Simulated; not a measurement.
Reaction (cleavage of the Si–Al bond): `C[S][Al]([OH])[SiH3]` + `CCB(O)O` → `CCB(O)O[SiH3]` + `C[S][AlH][OH]`

Computed with an electronic-structure code on PBE0-D4/def2-TZVP structures; ΔE is electronic, products minus reactants. CCSD(T)/CBS is the MP2 limit (def2-TZVPP, def2-QZVPP) plus CCSD(T) − MP2 in def2-TZVPP, frozen cores. DFT in def2-TZVPP. B3LYP here is the variant with VWN-RPA as its local correlation; programs differ in this. Each species was taken in one conformer, which may not be the lowest.

Is it downhill or uphill in electronic energy at CCSD(T)/CBS, and by how much? (An estimate is asked.)

The program gave: Downhill: ΔE = -0.81 eV.

What do these levels give: PBE0-D4, B3LYP-D4, ωB97X-V, B2PLYP, SCS-MP2/def2-TZVPP, HF/CBS(def2)? (Estimate.)

The program gave: PBE0-D4 -0.61, B3LYP-D4 -0.81, ωB97X-V -0.80, B2PLYP -0.85, SCS-MP2/def2-TZVPP -0.93, HF/CBS(def2) -1.11 eV.

Largest T1 diagnostic among the species: 0.013.

From PBE to PBE0 (25 % exact exchange), in def2-TZVPP and without D4, ΔE moves by −0.08 eV. In def2-TZVPP, CCSD(T) changes the Hartree–Fock value by +0.29 eV (the triples alone add +0.04 eV) and MP2 changes it by +0.20 eV.

Wall times of runs on species here: PBE0-D4/def2-TZVP vibrational analysis (2 runs), 2.5 to 4.5 min each. They ran on 2 to 4 threads of Arm Neoverse V1 or Intel Xeon at 2.5 GHz. Shared hosts; development build.
